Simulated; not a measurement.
**Question.** Predict a relaxed structure of ZrCp*Br3 (C10H15Br3Zr), charge 0, singlet, at PBE-D4/def2-SVP.

**Answer.** 
```xyz
29

Zr   -1.0011    1.1657   -1.0700
C    -1.9995   -1.6559    0.9216
C    -0.8483   -0.8079    0.4721
C     0.0105   -1.0805   -0.6483
C    -0.1635   -2.2003   -1.6315
C     1.0954   -0.1372   -0.6178
C     2.2977   -0.1396   -1.5140
C     0.8975    0.7302    0.5115
C     1.8580    1.7821    0.9803
C    -0.3085    0.3214    1.1793
C    -0.8704    0.9149    2.4375
H    -1.6339   -2.4536    1.6046
H    -2.5098   -2.1485    0.0726
H    -2.7610   -1.0686    1.4687
H     0.3189   -1.9729   -2.6009
H    -1.2326   -2.4112   -1.8299
H     0.2891   -3.1377   -1.2413
H     2.7008    0.8793   -1.6719
H     3.1087   -0.7504   -1.0611
H     2.0704   -0.5638   -2.5097
H     2.3785    2.2756    0.1370
H     2.6374    1.3251    1.6282
H     1.3522    2.5724    1.5657
H    -0.5816    1.9765    2.5544
H    -0.4995    0.3639    3.3289
H    -1.9766    0.8639    2.4585
Br   -0.2724    1.1708   -3.4945
Br   -0.8874    3.5746   -0.2988
Br   -3.4690    0.6117   -1.1313
```
Point group Cs (tolerance 0.1 Å). The metal has 8 neighbours: C 2.51 Å, C 2.50 Å, C 2.51 Å, C 2.51 Å, C 2.50 Å, Br 2.53 Å, Br 2.53 Å, Br 2.53 Å. This is one stationary point.

In the def2 sets Zr takes a core potential; there is no spin–orbit coupling.

Cost: the PBE-D4/def2-SVP relaxation behind this (29 atoms in its input) took 72 s of wall time on one NVIDIA H100 GPU, with 2 threads of AMD EPYC 7R13. Launch command: `dft run in.yaml --threads 2 --pin off --events-out ev --progress --plain --max-ram 32768MiB --backend cuda --devices 0, --max-vram 18GiB`. The host and GPU were shared with other jobs. The program was a development build.
